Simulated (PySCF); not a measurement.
Compound: C₅H₉NO₂.
Z-matrix (Å and degrees, PBE0-D3(BJ)/def2-TZVP geometry), rows numbered from 1:
```
O 
N   1  1.2113
O   2  1.2101  1  125.17
C   2  1.5055  1  117.87  3  -177.50
C   4  1.5375  2  108.45  1    72.17
C   5  1.5233  4  104.75  2   -99.31
C   6  1.5236  5  102.72  4   -37.75
C   7  1.5328  6  104.01  5    40.28
H   4  1.0866  2  103.68  1  -167.95
H   5  1.0935  4  107.54  2   143.68
H   5  1.0910  4  112.45  2    25.77
H   6  1.0927  5  109.96  4    79.54
H   6  1.0915  5  112.51  4  -159.94
H   7  1.0909  6  113.34  5   162.39
H   7  1.0946  6  109.73  5   -77.64
H   8  1.0904  4  111.13  2  -114.88
H   8  1.0904  4  108.85  2     3.69
```

All values: wB97X-D/pcSseg-2 (PySCF, non-relativistic), on one gas-phase PBE0-D3(BJ)/def2-TZVP geometry that isn't relaxed in the solvent. The solvent is an IEF-PCM continuum (cavity from Bondi-type radii × 1.2). The model holds no explicit solvent molecules, cavitation or dispersion.

Gas phase at wB97X-D/pcSseg-2: HOMO -10.39 eV, LUMO 0.21 eV, dipole 4.03 D.

Problem. What does the continuum do to the energy, the frontier levels and the dipole at wB97X-D/pcSseg-2 in chloroform?

Solution. 
```tsv
solvent	ε	E(solvent) − E(gas) (kJ/mol)	polarisation term (kJ/mol)	distortion of the solute (kJ/mol)	HOMO (eV)	LUMO (eV)	dipole (D)
chloroform	4.711	-18.42	-20.66	2.24	-10.54	0.07	4.75
```

The polarisation term is half the interaction of the solute with the surface charges that it induces; the rest is the cost of distorting the solute's density. The sum is the electrostatic part of solvation alone.

Problem. Which radius a makes the point-dipole formula ΔE = −[(ε − 1)/(2ε + 1)]·μ²/a³ give the value in chloroform, with the gas-phase dipole?

Solution. μ = 1.587 au and |ΔE| = 0.00701 Eh give a = 2.67 Å; the farthest nucleus lies 3.12 Å from the centroid of the nuclei, so such a sphere wouldn't even hold the nuclei. The formula assumes a rigid point dipole at the centre of a sphere.

Hardware: Intel Xeon at 2.50 GHz, 2 threads, on a shared host. Cost: 3.9 min wall, 7.3 min CPU, 2.9 GiB resident at most. This is the whole shielding run at wB97X-D/pcSseg-2 in chloroform, SCF included.

Note: wB97X-D ran without an empirical dispersion term, which enters the total energy and its gradient alone.
